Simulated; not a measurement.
All-electron atom: Rn15+ in [Xe] 4f14 5d3 (the NIST ground configuration). Calculated with a radial shooting solver on a logarithmic mesh with Libxc functionals: scalar-relativistic Kohn-Sham, Slater X-alpha with alpha = 0.862, spin-polarised, spherical densities, finite nucleus; open shells are filled with parallel spins first (spin-orbit coupling, left out, can overturn this in heavy ions); Fermi nuclear charge, rms radius 5.6915 fm.

X-ray form factor f0, the Fourier transform of the density (f0(0) = 71):

| sin(theta)/lambda (1/angstrom) | f0 (electrons) |
|---|---|
| 0.05 | 70.731 |
| 0.1 | 69.938 |
| 0.15 | 68.659 |
| 0.2 | 66.953 |
| 0.25 | 64.895 |
| 0.3 | 62.569 |
| 0.4 | 57.450 |
| 0.5 | 52.203 |
| 0.6 | 47.249 |
| 0.8 | 38.889 |
| 1 | 32.465 |
| 1.25 | 26.299 |
| 1.5 | 21.670 |
| 2 | 16.109 |

The calculation behind this took 0.23 s on one thread (processor not recorded).
